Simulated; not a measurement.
Starting geometry of a relaxation: S3Zn3, start arrangement: linear chain, atoms in the order Zn-S-Zn-S-Zn-S.

```xyz
6

Zn     0.0000     0.0000    -5.9334
S      0.0000     0.0000    -3.5600
Zn     0.0000     0.0000    -1.1867
S      0.0000     0.0000     1.1867
Zn     0.0000     0.0000     3.5600
S      0.0000     0.0000     5.9334
```
Charge 0, spin multiplicity 1.

Question: What does the optimisation end at, by PBE0-D3(BJ)/def2-TZVP, restricted as run?

Answer: After 46 energy evaluations the energy has fallen by 108.1 kcal/mol and the atoms rearrange to a network that is planar, 7 bonds (3 S with 2 neighbours, 1 Zn with 1 neighbour, 1 Zn with 3 neighbours, 1 Zn with 4 neighbours). Against the start: No longer counted as bonds: Zn1–S2 (2.37 → 3.95 Å). Newly counted as bonds: Zn1–Zn3 (4.75 → 2.60 Å), S2–S6 (9.49 → 2.12 Å), Zn3–Zn5 (4.75 → 2.65 Å). The end point (Cs): minimum.

Final geometry:
```xyz
6

Zn    -0.0412     0.4878    -3.3609
S      0.4532    -1.7702    -0.1583
Zn    -0.0574     0.3109    -0.7658
S     -0.5402     2.0971     0.4511
Zn    -0.1739     0.4952     1.8780
S      0.3594    -1.6209     1.9560
```

Another start of this set ends 59.9 kcal/mol lower at this level (planar, 9 bonds (3 S with 2 neighbours, 3 Zn with 4 neighbours); D3h). The run left the line of its start without a push: numerical noise or an electronic solution of lower symmetry bent it. The multiplicity was held at 1; other spin states were not compared, and one may lie lower. Bonds are judged by distance (1.2 times the sum of covalent radii, 1.32 for bridging hydrogen, 1.5 where pieces are held stiffly; atoms across a flat four-ring of two O, N, S or halogen bridges, and doubly bridged s-block atoms, are not joined).
